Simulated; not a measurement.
Reactions of F$_{2}$H$_{2}$NY (`[NH2][Y]([F])[F]`).

Calculated with an electronic-structure code (gas phase, PBE0-D4/def2-TZVP geometries, no zero-point term in ΔE). CCSD(T)/CBS is the MP2 limit (def2-TZVPP, def2-QZVPP) plus CCSD(T) − MP2 in def2-TZVPP, frozen cores. This one scheme is used for every species. DFT in def2-TZVPP. Elements past krypton have def2 core potentials. For Y outer-core shells are correlated without core-valence functions, which leaves a few kJ/mol of doubt a bond. One conformer a species, not always the lowest.

```tsv
reaction	ωB97X-V (kJ/mol)	PBE0-D4 (kJ/mol)
`[NH2][Y]([F])[F]` + H–F → `[F][Y]([F])[F]` + NH₃	-135	-126
`[NH2][Y]([F])[F]` + H₂O → `[NH2][Y]([OH])[F]` + H–F	60	59
`[NH2][Y]([F])[F]` + HCl → `[F][Y]([F])[Cl]` + NH₃	-132	-132
`[NH2][Y]([F])[F]` + NH₃ → `[NH2][Y]([NH2])[F]` + H–F	142	135
`[NH2][Y]([F])[F]` + H₂O → `[OH][Y]([F])[F]` + NH₃	-78	-72
`[NH2][Y]([F])[F]` + `CNC` → `C[N](C)[Y]([NH2])[F]` + H–F	147	137
`[NH2][Y]([F])[F]` + HCl → `[NH2][Y]([F])[Cl]` + H–F	-1	-8
`[NH2][Y]([F])[F]` + CH₄ → `[CH3][Y]([NH2])[F]` + H–F	269	259
`[NH2][Y]([F])[F]` + CH₄ → `[CH3][Y]([F])[F]` + NH₃	131	127
```

Task: Give the CCSD(T)/CBS values in the same order. (Best estimate.)

Result: The calculation gave: -126, 55, -132, 132, -74, 132, -9, 257, 129 kJ/mol.

Largest T1 diagnostic: 0.015, for `[F][Y]([F])[F]`.

Wall times of runs on species here (2 to 14 atoms): PBE0-D4/def2-TZVPP single point (16 runs), 0.15 to 3.9 s each on 2 to 4 threads, plus one NVIDIA H100 GPU for one of the runs; PBE0-D4/def2-TZVP vibrational analysis (15 runs), 0.8 s to 2.2 min each on 2 to 4 threads. They ran on AMD EPYC 7R13 or Arm Neoverse V1 (where recorded). Some hosts and some GPUs were shared with other jobs. The program was a development build.
